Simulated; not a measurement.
`[CH3][AlH][BH]S` + CH₃NH₂ → `CNBS` + `[CH3][AlH2]`  (cleavage of the B–Al bond)

Gas-phase electronic energies from the program, PBE0-D4/def2-TZVP geometries. CBS: MP2 limit from def2 TZ/QZ plus the TZ coupled-cluster correction, frozen cores. This one scheme is used for every species. Functionals use def2-TZVPP. One conformer a species, not always the lowest.

`[CH3][AlH][BH]S`:

Cartesian coordinates in Å:
```
C -1.308 -0.590 -1.178
Al -0.625 0.416 0.356
B 1.174 -0.101 1.344
S 2.800 0.474 0.949
H -1.296 0.041 -2.075
H -2.353 -0.875 -1.021
H -0.738 -1.494 -1.400
H -1.455 1.690 0.843
H 1.233 -0.858 2.275
H 2.568 1.296 -0.092
```

CH₃NH₂:

```xyz
7

C     0.082    0.511    0.234
N    -0.400   -0.794   -0.184
H     1.035    0.827   -0.214
H     0.205    0.521    1.319
H    -0.667    1.268   -0.009
H     0.276   -1.513    0.041
H    -0.531   -0.822   -1.187
```

`CNBS`:

```xyz
10

C     0.769    0.992    0.930
N     0.158    0.470   -0.269
B    -0.490   -0.753   -0.384
S    -1.206   -1.253   -1.981
H     1.842    1.164    0.794
H     0.310    1.936    1.239
H     0.641    0.272    1.738
H     0.231    1.080   -1.069
H    -0.576   -1.473    0.565
H    -1.679   -2.435   -1.564
```

`[CH3][AlH2]`:

Z-matrix (Å, degrees):
```
C
Al 1 1.950
H 1 1.093 2 112.5
H 1 1.093 2 112.6 3 123.1
H 1 1.097 2 109.5 3 -118.4
H 2 1.590 1 120.6 3 29.8
H 2 1.590 1 120.6 3 -151.5
```

| level | ΔE (kcal/mol) |
| --- | --- |
| r2SCAN | -34.2 |
| RPA@PBE/def2-TZVPP | -33.3 |

(1) What does CCSD(T)/CBS give? (Estimate.)

Largest T1 diagnostic among the species: 0.014.

## Answers

(1) The program gave: -33.8 kcal/mol. The listed levels differ from it by -0.4, 0.5 kcal/mol.

From BLYP to BHLYP (50 % exact exchange), in def2-TZVPP and without D4, ΔE moves by −2.3 kcal/mol. At CCSD(T), def2-SVP lies −3.9 kcal/mol from the extrapolated value and def2-TZVPP −0.3 kcal/mol. Leaving LDA and LC-ωPBE aside and taking each functional with its dispersion term where it has one, the values, not all of them listed here, spread over 4.3 kcal/mol, from B97M-V to PBE-D4. LDA lies −3.8 kcal/mol from PBE without D4.

CCSD(T)/CBS has its own doubt, a few kJ/mol and more with outer-core shells, so smaller differences from it don't rank the levels.

Wall times of runs on species here (7 to 10 atoms): CCSD(T)/def2-SVP single point (4 runs), 0.55 to 3.7 s each; PBE-D4/def2-TZVPP single point (4 runs), 1.1 to 3.3 s each; LC-wPBE/def2-TZVPP single point (2 runs), 2.6 to 3.3 s each; B97M-V/def2-TZVPP single point (4 runs), 3.6 to 12 s each; CCSD(T)/def2-TZVPP single point (4 runs), 6 s to 1.7 min each; PBE0-D4/def2-TZVP vibrational analysis (4 runs), 25 s to 2.4 min each. They ran on 2 threads of AMD EPYC 9R14 or Arm Neoverse V1 (where recorded). Some hosts were shared, so the times are rough. The program was a development build.
